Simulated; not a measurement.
The numbers below are computed, except where a source is named.
Fm V, 96 electrons, occupied as [Rn] 5f10 (the NIST ground configuration).

Code: a radial shooting solver on a logarithmic mesh with Libxc functionals. Model: scalar-relativistic Kohn-Sham, LDA (Slater exchange, Perdew-Wang correlation), spin-unpolarised, spherical densities, finite nucleus; Fermi nuclear charge, rms radius 5.89 fm (estimated from 0.836 A^(1/3) + 0.57 fm).

Energy parts (hartree):
total: -34672.7980
kinetic: 42348.0071
electron-nucleus: -89077.3289
Hartree: 12588.7096
exchange-correlation: -532.1857

Orbitals (lengths in bohr, moments of r in powers of bohr; <r^-3> diverges for s and p1/2; r(max) is where P^2 peaks; r(90%) holds 90 % of the orbital's charge):
| orbital | occ. | eigenvalue (hartree) | <1/r> | r(max) | r(90%) | <r^-3> |
|---|---|---|---|---|---|---|
| 1s | 2 | -5236.992 | 143.6 | 0.006927 | 0.0225 | - |
| 2s | 2 | -1013.504 | 33.92 | 0.04228 | 0.0790 | - |
| 2p | 6 | -815.4988 | 26.91 | 0.03709 | 0.0789 | 68270 |
| 3s | 2 | -263.8603 | 12.39 | 0.1204 | 0.192 | - |
| 3p | 6 | -209.9281 | 10.45 | 0.1253 | 0.204 | 17120 |
| 3d | 10 | -168.9256 | 9.592 | 0.1029 | 0.193 | 1750 |
| 4s | 2 | -71.63139 | 5.435 | 0.2670 | 0.400 | - |
| 4p | 6 | -54.07068 | 4.664 | 0.2896 | 0.440 | 4704 |
| 4d | 10 | -38.46200 | 4.207 | 0.2920 | 0.465 | 445.4 |
| 4f | 14 | -22.66596 | 3.869 | 0.2494 | 0.467 | 102.8 |
| 5s | 2 | -17.84362 | 2.523 | 0.5426 | 0.797 | - |
| 5p | 6 | -12.18019 | 2.143 | 0.6078 | 0.911 | 1227 |
| 5d | 10 | -6.81319 | 1.804 | 0.6770 | 1.07 | 97.97 |
| 5f | 10 | -1.90415 | 1.285 | 0.8139 | 1.60 | 12.74 |
| 6s | 2 | -3.87833 | 1.089 | 1.127 | 1.73 | - |
| 6p | 6 | -2.49624 | 0.8598 | 1.356 | 2.15 | 207.2 |
| 6d | 0 | -1.30767 | 0.6020 | 1.822 | 3.04 | 10.20 |
| 7s | 0 | -1.26197 | 0.4755 | 2.514 | 3.76 | - |

The highest occupied level is 5f at -51.815 eV. For comparison, the ionisation energy in NIST's Atomic Spectra Database is 55 eV (theoretical). In exact Kohn-Sham theory the highest level is minus the ionisation energy, but local and semilocal functionals leave it too shallow, through self-interaction and a potential that decays too fast; potentials with the right tail come closer. The density falls to 0.001 e/bohr^3 at r = 3.15 bohr. The electron density at the nucleus is 1.362e+07 e/bohr^3 (large components only). Summed over all electrons, <r^2> = 44.54 bohr^2, which gives a Langevin (diamagnetic) susceptibility term of -35.3 x 10^-6 cm^3/mol.

Beside tabulated values, note that spin-unpolarised runs miss the spin-polarisation part of the exchange energy of open shells, and scalar-relativistic runs lack spin-orbit coupling.

Run time: the run behind this took 0.2 s (wall time) on one thread (processor not recorded).
